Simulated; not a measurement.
Reaction (ligand exchange at a B–C bond): `CC(C)BCl` + `C[SeH]` → `C[Se]BCl` + propane

Computed with an electronic-structure code on PBE0-D4/def2-TZVP structures; ΔE is electronic, products minus reactants. CBS: MP2 limit from def2 TZ/QZ plus the TZ coupled-cluster correction, frozen cores. Functionals use def2-TZVPP. B3LYP here is the variant with VWN-RPA as its local correlation; programs differ in this. HSE06 is defined as in plane-wave codes. For Se outer-core shells are correlated without core-valence functions, which leaves a few kJ/mol of doubt a bond. Scalar relativity is left out up to krypton. Each species was taken in one conformer, which may not be the lowest.

`CC(C)BCl`:

Z-matrix (Å, degrees):
```
C
C 1 1.522
H 1 1.094 2 111.0
H 1 1.092 2 111.9 3 120.8
H 1 1.094 2 110.9 3 -119.5
C 2 1.534 1 111.8 3 56.2
B 2 1.558 1 116.9 3 -175.3
H 2 1.106 1 108.4 3 -60.7
H 6 1.092 2 111.9 1 -177.4
H 6 1.093 2 110.7 1 -56.8
H 6 1.094 2 110.9 1 62.3
Cl 7 1.750 2 122.8 1 4.8
H 7 1.195 2 121.5 1 -176.2
```

`C[SeH]`:

Z-matrix (Å, degrees):
```
C
Se 1 1.949
H 1 1.088 2 110.6
H 1 1.087 2 110.6 3 -123.3
H 1 1.089 2 106.0 3 118.4
H 2 1.468 1 95.4 3 61.7
```

`C[Se]BCl`:

Cartesian coordinates in Å:
```
C 0.862 0.716 0.794
Se 0.542 0.294 -1.084
B -0.990 -0.822 -0.914
Cl -1.724 -1.507 -2.343
H 0.798 1.794 0.924
H 0.110 0.219 1.401
H 1.856 0.367 1.065
H -1.455 -1.061 0.157
```

`CCC`:

Cartesian coordinates in Å:
```
C 0.325 -0.653 -1.058
C 0.448 0.421 0.010
C -0.656 0.341 1.051
H -0.627 -0.570 -1.590
H 0.367 -1.653 -0.617
H 1.126 -0.581 -1.797
H 1.422 0.335 0.503
H 0.435 1.409 -0.462
H -0.552 1.120 1.810
H -0.646 -0.626 1.562
H -1.641 0.457 0.589
```

```tsv
level	ΔE (kcal/mol)	difference from CCSD(T)/CBS
PBE-D4	-20.6	-1.1
revPBE-D4	-20.3	-0.8
BLYP-D4	-19.7	-0.2
B97M-V	-19.4	0.1
PBE0-D4	-19.8	-0.3
B3LYP-D4	-19.2	0.3
r2SCAN0-D4	-19.6	-0.1
HSE06-D4	-19.9	-0.4
BHLYP-D4	-18.6	0.9
CAM-B3LYP-D4	-18.1	1.4
ωB97X-V	-18.0	1.5
ωB97M-V	-17.9	1.6
B2PLYP	-19.9	-0.4
PBE-QIDH	-19.8	-0.3
PBE	-21.1	-1.6
revPBE	-21.6	-2.1
BLYP	-20.6	-1.1
r2SCAN	-20.4	-0.9
B3LYP	-19.9	-0.4
r2SCANh	-20.2	-0.7
r2SCAN0	-19.8	-0.3
BHLYP	-18.8	0.7
CAM-B3LYP	-18.5	1.0
LC-ωPBE	-18.5	1.0
RPA@PBE/def2-TZVPP	-19.0	0.5
HF/def2-SVP	-16.8	2.7
MP2/def2-SVP	-19.4	0.1
CCSD/def2-SVP	-18.1	1.4
CCSD(T)/def2-SVP	-18.6	0.9
HF/def2-TZVPP	-17.5	2.0
MP2/def2-TZVPP	-20.2	-0.7
SCS-MP2/def2-TZVPP	-19.5	0.0
CCSD/def2-TZVPP	-18.6	0.9
CCSD(T)/def2-TZVPP	-19.2	0.3
HF/def2-QZVPP	-17.3	2.2
MP2/def2-QZVPP	-20.3	-0.8
SCS-MP2/def2-QZVPP	-19.6	-0.1
HF/CBS(def2)	-17.3	2.2
MP2/CBS(def2)	-20.5	-1.0
CCSD/CBS(def2)	-18.9	0.6
CCSD(T)/CBS	-19.5	0
```

Largest T1 diagnostic among the species: 0.012.

At CCSD(T), def2-SVP lies +0.9 kcal/mol from the extrapolated value and def2-TZVPP +0.3 kcal/mol. In def2-TZVPP, CCSD(T) changes the Hartree–Fock value by −1.6 kcal/mol (the triples alone add −0.6 kcal/mol) and MP2 changes it by −2.7 kcal/mol.

CCSD(T)/CBS has its own doubt, a few kJ/mol and more with outer-core shells, so smaller differences from it don't rank the levels.

Wall times of runs on species here (6 to 13 atoms): revPBE-D4/def2-TZVPP single point (4 runs), 1.3 to 2.4 s each; PBE-D4/def2-TZVPP single point (4 runs), 1.6 to 3 s each; CAM-B3LYP-D4/def2-TZVPP single point (4 runs), 1.8 to 3.6 s each; wB97X-V/def2-TZVPP single point (4 runs), 5 to 8.5 s each; MP2/def2-QZVPP single point (4 runs), 9.5 to 30 s each; PBE0-D4/def2-TZVP vibrational analysis (4 runs), 43 s to 3.2 min each. They ran on 2 to 4 threads of Arm Neoverse V1 (where recorded). Some hosts were shared, and the program was a development build.
